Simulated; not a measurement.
Reactions of `[OH][Al]([Cl])[Cl]`.

Isolated molecules relaxed with PBE0-D4/def2-TZVP; ΔE leaves out vibrations. CBS: MP2 limit from def2 TZ/QZ plus the TZ coupled-cluster correction, frozen cores. This one scheme is used for every species. For Ga, Ge outer-core shells are correlated without core-valence functions, which leaves a few kJ/mol of doubt a bond. Scalar relativity is left out up to krypton. One conformer a species, not always the lowest.

Task: Order these by ΔE at CCSD(T)/CBS, lowest first. (Estimate.)
A. `[OH][Al]([Cl])[Cl]` + `FC(F)(F)C1=CC(C(F)(F)F)=[O+][Ga-]([F])([F])[O]1` → `[OH][Al-]1([Cl])[O]C(C(F)(F)F)=CC(C(F)(F)F)=[O+]1` + `[F][Ga]([F])[Cl]`
B. `[OH][Al]([Cl])[Cl]` + CH₃OH → `C[O][Al]([Cl])[Cl]` + H₂O
C. `[OH][Al]([Cl])[Cl]` + `FC(F)(F)C1=CC(C(F)(F)F)=[O+][B-](Cl)(Cl)O1` → `FC(F)(F)C1=CC(C(F)(F)F)=[O+][Al-]([Cl])([Cl])[O]1` + `OB(Cl)Cl`
D. `[OH][Al]([Cl])[Cl]` + H₂S → `[SH][Al]([Cl])[Cl]` + H₂O
E. `[OH][Al]([Cl])[Cl]` + `N=[C](F)[GeH3]` → `[Cl][Al]([Cl])[GeH3]` + `N=C(O)F`
F. `[OH][Al]([Cl])[Cl]` + `O[CH2][Ga]([OH])[F]` → `O[CH2][Al]([OH])[Cl]` + `[OH][Ga]([F])[Cl]`
G. `[OH][Al]([Cl])[Cl]` + H–F → `[OH][Al]([F])[Cl]` + HCl
H. `[OH][Al]([Cl])[Cl]` + `NBC[SiH2]Cl` → `N[BH][Al]([Cl])[Cl]` + `OC[SiH2]Cl`

Result: C (-126.7 kJ/mol), A (-36.6 kJ/mol), G (-19.2 kJ/mol), B (-0.4 kJ/mol), D (+19.0 kJ/mol), F (+50.5 kJ/mol), E (+98.5 kJ/mol), H (+277.6 kJ/mol).

Largest T1 diagnostic: 0.015, for `FC(F)(F)C1=CC(C(F)(F)F)=[O+][Ga-]([F])([F])[O]1`.

Wall-clock times of runs on species here (2 to 18 atoms): PBE0-D4/def2-TZVP relaxation (24 runs), 0.6 s to 1.7 min each on 2 to 11 threads, plus one NVIDIA H100 GPU for 4 of the runs; PBE0-D4/def2-TZVP vibrational analysis (17 runs), 0.8 s to 2.8 min each on 2 to 4 threads. They ran on various AMD EPYC, Arm Neoverse and Intel Xeon processors (where recorded). Some hosts were shared, and the program was a development build.
